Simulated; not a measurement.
Sg+, 105 electrons, occupied as [Rn] 5f14 6d3 7s2 (the NIST ground configuration). Calculated with a radial shooting solver on a logarithmic mesh with Libxc functionals: non-relativistic Kohn-Sham, Slater X-alpha with alpha = 0.636, spin-polarised, spherical densities, point nucleus; open shells are filled with parallel spins first (spin-orbit coupling, left out, can overturn this in heavy ions); relativity is left out, which matters for an element this heavy.

Normalised radial functions P(r) = r R(r), r in bohr:

r           7s up
0.001997   0.0257
0.003227   0.0360
0.005215   0.0455
0.008427   0.0466
0.01362    0.0263
0.02201   -0.0241
0.03557   -0.0743
0.05748   -0.0355
0.09364    0.0928
0.1513     0.0267
0.2446    -0.1460
0.3952     0.1208
0.6387     0.0766
1.032     -0.3231
1.668      0.0791
2.696      0.6216
4.357      0.4418
7.041      0.0897
11.38      0.0037

7s up: eigenvalue -10.415 eV, 6 radial nodes at r = 0.0180, 0.0661, 0.160, 0.337, 0.690, 1.58 bohr, <r> = 3.38 bohr, 90 % of the charge inside 4.86 bohr.

Run time: the run behind this took 0.37 s of wall time on one thread (processor not recorded).
